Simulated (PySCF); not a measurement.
CH7BO2Si (SMILES CB(O)O[SiH3]), singlet, geometry from GFN2-xTB.

The PySCF input:
```python
from pyscf import gto, scf, solvent

mol = gto.M(
    atom='''
B     0.212954    0.217762    0.890000
C     0.078984   -0.516006    2.306541
H    -0.268344   -1.538722    2.200944
H    -0.627937    0.007312    2.947927
H     1.030737   -0.539163    2.833915
O     0.729756    1.469888    0.772616
H     1.011945    1.887124    1.585558
O    -0.193841   -0.397704   -0.221811
Si   -0.398025   -0.370936   -1.823035
H     0.054877    0.872107   -2.448473
H    -1.839955   -0.552177   -1.997479
H     0.385029   -1.513632   -2.295587
''',
    basis='6-31g',
    charge=0,
    spin=0,
    verbose=4,
)

mf = scf.RHF(mol)
mf = mf.PCM()
mf.with_solvent.method = 'IEF-PCM'
mf.with_solvent.eps = 19.264
mf.with_solvent.lebedev_order = 41
mf.kernel()
```

Problem. Predict the number of basis functions from PySCF with HF/6-31G, IEF-PCM(2-propanol).

Solution. 63

Problem. Predict the HOMO-LUMO gap from HF/6-31G, IEF-PCM(2-propanol).

Solution. 15.79 eV

Problem. Predict the nuclear repulsion energy from HF/6-31G, IEF-PCM(2-propanol).

Solution. 220.3261 Eh

Problem. Predict the total energy from HF/6-31G, IEF-PCM(2-propanol).

Solution. -505.2845 Eh

Problem. What HOMO energy does HF/6-31G, IEF-PCM(2-propanol) give?

Solution. -12.01 eV
